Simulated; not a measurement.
## Which is lower?

Two isomers of C₂H₂BS, doublet, relaxed at PBE0-D4/def2-TZVP (vibrations not checked).

A:

C1  (-0.469, 0.241, -0.215)
B2  (0.264, -0.082, 0.964)
C3  (0.160, -0.974, -0.285)
S4  (0.561, -2.354, -1.032)
H5  (-1.096, 0.806, -0.889)
H6  (0.725, 0.008, 2.046)
(Å)

B:

B1  (-0.218, 1.094, -0.401)
C2  (0.325, -1.465, 0.401)
S3  (-0.517, -0.649, -0.763)
C4  (0.703, -2.163, 1.397)
H5  (-0.735, 1.850, -1.160)
H6  (0.449, 1.399, 0.530)
(Å)

Basis: def2-TZVPP; cores frozen in the correlated methods; orbitals are unrestricted. B3LYP uses VWN-RPA correlation.

(1) Which structure is lower at CCSD(T), and by how much? (An estimate is asked for; the value comes from the calculation.)

No T1 diagnostic of these runs exceeds 0.035. ⟨S²⟩ of the unrestricted Hartree–Fock references: 0.77 to 0.79 (a pure state has 0.75).

Answers

(1) By the calculation: A, by 241.6 kJ/mol (electronic energy, against the other). By their contacts, A is C₂H₂BS ([S][C]1[BH][CH]1) and B is C₂H₂BS ([BH2][S][C][C]).

All methods give the same order:

| method | E(B) − E(A) (kJ/mol) |
| --- | --- |
| PBE-D4 | 269.2 |
| r2SCAN-D4 | 265.7 |
| PBE0-D4 | 275.0 |
| B3LYP-D4 | 250.6 |
| wB97M-V | 251.6 |
| HF | 212.6 |
| MP2 | 271.7 |
| CCSD | 238.9 |
| CCSD(T) | 241.6 |

Labels in which every atom is bracketed show which atoms are joined, not bond orders.

Cost: 12 timed runs behind this (inputs of 6 atoms) took 4.5 s to 1.7 min of wall time each (median 10 s), on 2 threads of Arm Neoverse V1 or Arm Neoverse V2. Among them: B3LYP-D4/def2-TZVPP (2 runs), 4.5 to 7 s each; CCSD(T)/def2-TZVPP (2 runs), 39 s to 1.7 min each. Each time covers all that its run computed. The hosts were shared, and the program was a development build.
